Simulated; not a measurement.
input.yaml

```yaml
crystal:
  periodic: [false, false, false]
  atoms:
    - { symbol: Sn, position_ang: [-0.122343, 0.052485, 0.005232] }
    - { symbol: O, position_ang: [-0.242394, -0.032387, 1.949329] }
    - { symbol: H, position_ang: [-0.805031, 0.612202, 2.358199] }
    - { symbol: Cl, position_ang: [2.03222, 0.441843, -0.739671] }
    - { symbol: Cl, position_ang: [-1.387426, 1.908479, -0.594201] }
    - { symbol: Cl, position_ang: [-1.061793, -1.783928, -1.042664] }
    - { symbol: "N", position_ang: [1.535037, -2.444398, 1.398393] }
    - { symbol: H, position_ang: [0.904404, -2.931524, 0.792876] }
    - { symbol: H, position_ang: [2.258232, -1.973364, 0.891654] }
    - { symbol: H, position_ang: [1.048394, -1.824409, 2.053053] }
basis:
  gaussian: { orbitals: def2-SVP }
hamiltonian:
  xc: hf
relax:
  f_tol: 0.03
  max_steps: 50
```

Run as:

```bash
$ dft run input.yaml --threads 2 --pin off --max-ram 3072MiB --backend cpu --events-out ev --progress --plain --runs-dir out
```

Hardware: 2 threads of Arm Neoverse V1, on a shared host.

Roughly how long does this run take, and how much memory?

26 s, with a peak of 0.35 GiB, for 7 ionic steps.
